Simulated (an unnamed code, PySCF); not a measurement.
Species: Be2 (charge 0, singlet). SMILES: [Be].[Be]
Geometry from a B3LYP-D3(BJ)/def2-TZVP (unnamed code) optimisation:
```xyz
2

Be     0.0000     0.0000    -1.3100
Be     0.0000     0.0000     1.3100
```

Property: atomisation energy (electronic, to ground-state atoms), in kcal/mol. Valence correlation only, unless marked. Open shells are spin-unrestricted. Spin-orbit coupling is left out. Non-relativistic. Basis-set limits of correlation are two-point, X^-3; Hartree-Fock from the larger set.

The Hartree-Fock reference is unstable (checked in the largest basis), which strains HF and MP2. The T1 diagnostic of CCSD in the largest basis is 0.026, which is high, so the coupled-cluster rows are less sure than usual.

```json
[
 {"level": "SVWN5/def2-TZVPD", "program": "unnamed code", "atomisation energy (kcal/mol)": "(withheld)"},
 {"level": "r2SCAN-D4/def2-TZVPD", "program": "unnamed code + dftd4", "atomisation energy (kcal/mol)": "(withheld)"},
 {"level": "PBE0/def2-TZVP", "program": "unnamed code", "atomisation energy (kcal/mol)": "(withheld)"},
 {"level": "M06-2X/def2-TZVPD", "program": "PySCF", "atomisation energy (kcal/mol)": "2.4"},
 {"level": "HSE06-D4/def2-TZVPD", "program": "unnamed code + dftd4", "atomisation energy (kcal/mol)": "(withheld)"},
 {"level": "CAM-B3LYP-D3(BJ)/def2-TZVPD", "program": "unnamed code + dftd3", "atomisation energy (kcal/mol)": "2.4"},
 {"level": "CCSD/def2-TZVPPD", "program": "unnamed code", "atomisation energy (kcal/mol)": "-1.8"},
 {"level": "CCSD(T)/CBS(def2-TZVPPD,def2-QZVPPD)", "program": "unnamed code", "atomisation energy (kcal/mol)": "1.7"}
]
```

Q: Complete the blanks.

A: 
- SVWN5/def2-TZVPD, atomisation energy (kcal/mol): 11.8
- r2SCAN-D4/def2-TZVPD, atomisation energy (kcal/mol): 8.2
- PBE0/def2-TZVP, atomisation energy (kcal/mol): 6.3
- HSE06-D4/def2-TZVPD, atomisation energy (kcal/mol): 7.9
